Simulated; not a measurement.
A made-up structure of C2H5BO, closed shell:

```
9
angstrom
C 0.3694 1.0607 -0.4876
B -0.5942 -0.0519 -0.0020
C -0.0614 -1.3808 0.6503
O -0.1945 -0.1994 1.4362
H 1.3999 0.7367 -0.6420
H 0.3870 1.8019 0.3287
H 0.0080 1.5994 -1.3656
H -1.7828 0.0522 -0.1214
H 0.0458 -1.5373 1.7510
```

It is relaxed with PBE-D4/def2-SVP and then PBE0-D4/def2-TZVP. Atoms count as bonded within 1.22 times the sum of their covalent radii (H–H: 0.88 Å). The end point is not checked to be a true minimum.

(1) Does its bonding change? (A judgement: the text doesn't fix the answer.)

Results:

(1) The calculation gives: Yes. Formed: none; broken: B2–O4.

Where it ends: The first stage lowers the energy by 3.34 eV in 24 steps. It ends as C₂H₅BO ([CH3][BH][CH][O]):
```csv
atom,x (Å),y (Å),z (Å)
C1,0.3739,1.1501,-0.5190
B2,-0.6428,0.2016,0.1659
C3,-0.1764,-0.9753,1.0999
O4,0.0075,-0.6960,2.2671
H5,1.3696,1.1511,-0.0728
H6,0.0103,2.1732,-0.6309
H7,0.4845,0.7605,-1.5446
H8,-1.8251,0.3432,0.0259
H9,-0.0243,-2.0269,0.7561
```

Labels in which every atom is bracketed show which atoms are joined, not bond orders.

For scale, one of the runs: PBE0-D4/def2-TZVP relaxation, 154 basis functions, launched by `dft run in.yaml --threads 2 --pin off --events-out ev --progress --plain --max-ram 4352MiB`. Hardware: 2 CPU threads of an Arm Neoverse V2, shared host. Wall time about 46 s.
